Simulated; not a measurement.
Results of a calculation; reference values are marked as such.
All-electron atom: neutral roentgenium in [Rn] 5f14 6d10 7s1 (a chosen configuration; the ground configuration is not known).

Level of theory: non-relativistic Kohn-Sham, LDA (Slater exchange, Perdew-Wang correlation), spin-polarised, spherical densities, point nucleus; open shells are filled with parallel spins first (spin-orbit coupling, left out, can overturn this in heavy ions); relativity is left out, which matters for an element this heavy (a radial shooting solver on a logarithmic mesh with Libxc functionals).

Energy parts (hartree):
total: -40069.0450
kinetic: 40060.0303
electron-nucleus: -95017.4030
Hartree: 15467.9143
exchange-correlation: -579.5866

Orbitals (lengths in bohr, moments of r in powers of bohr; <r^-3> diverges for s and p1/2):
| orbital | occ. | eigenvalue (hartree) | <r^2> | <r^-3> |
|---|---|---|---|---|
| 1s up | 1 | -5449.005 | 0.0002474 | - |
| 1s down | 1 | -5449.005 | 0.0002474 | - |
| 2s up | 1 | -981.9603 | 0.003746 | - |
| 2s down | 1 | -981.9603 | 0.003746 | - |
| 2p up | 3 | -956.1044 | 0.002736 | 50520 |
| 2p down | 3 | -956.1043 | 0.002736 | 50520 |
| 3s up | 1 | -263.5507 | 0.02194 | - |
| 3s down | 1 | -263.5506 | 0.02194 | - |
| 3p up | 3 | -250.3212 | 0.01983 | 11900 |
| 3p down | 3 | -250.3211 | 0.01983 | 11900 |
| 3d up | 5 | -225.5052 | 0.01475 | 2210 |
| 3d down | 5 | -225.5052 | 0.01475 | 2210 |
| 4s up | 1 | -73.71190 | 0.09255 | - |
| 4s down | 1 | -73.71177 | 0.09255 | - |
| 4p up | 3 | -67.19809 | 0.09117 | 3360 |
| 4p down | 3 | -67.19796 | 0.09117 | 3360 |
| 4d up | 5 | -54.92508 | 0.08658 | 587.4 |
| 4d down | 5 | -54.92496 | 0.08658 | 587.4 |
| 4f up | 7 | -37.61758 | 0.07380 | 166.3 |
| 4f down | 7 | -37.61748 | 0.07380 | 166.3 |
| 5s up | 1 | -17.63658 | 0.3525 | - |
| 5s down | 1 | -17.63634 | 0.3525 | - |
| 5p up | 3 | -14.79803 | 0.3711 | 943.7 |
| 5p down | 3 | -14.79778 | 0.3711 | 943.7 |
| 5d up | 5 | -9.63664 | 0.4183 | 147.2 |
| 5d down | 5 | -9.63635 | 0.4183 | 147.2 |
| 5f up | 7 | -3.05627 | 0.5659 | 31.07 |
| 5f down | 7 | -3.05592 | 0.5659 | 31.07 |
| 6s up | 1 | -2.63875 | 1.579 | - |
| 6s down | 1 | -2.63829 | 1.578 | - |
| 6p up | 3 | -1.71790 | 1.895 | 176.7 |
| 6p down | 3 | -1.71697 | 1.891 | 176.9 |
| 6d up | 5 | -0.32567 | 3.761 | 15.70 |
| 6d down | 5 | -0.32003 | 3.682 | 15.95 |
| 7s up | 1 | -0.15620 | 14.79 | - |
| 7s down | 0 | -0.13628 | 15.18 | - |

The highest occupied level is 7s up at -4.250 eV. Spin moment in Bohr magnetons: 1. The density falls to 0.001 e/bohr^3 at r = 4.55 bohr. The spin density at the nucleus is 16.30 e/bohr^3 (1s 0.03, 2s 0.01, 3s 0.01, 4s 0.00, 5s -0.01, 6s -0.07, 7s 16.34). Virial ratio -V/T = 2.00023. The electron density at the nucleus is 9.922e+05 e/bohr^3. Summed over all electrons, <r^2> = 84.53 bohr^2, which gives a Langevin (diamagnetic) susceptibility term of -66.9 x 10^-6 cm^3/mol.

Time and hardware: the calculation behind this took 0.36 s (wall time) on one thread (processor not recorded).
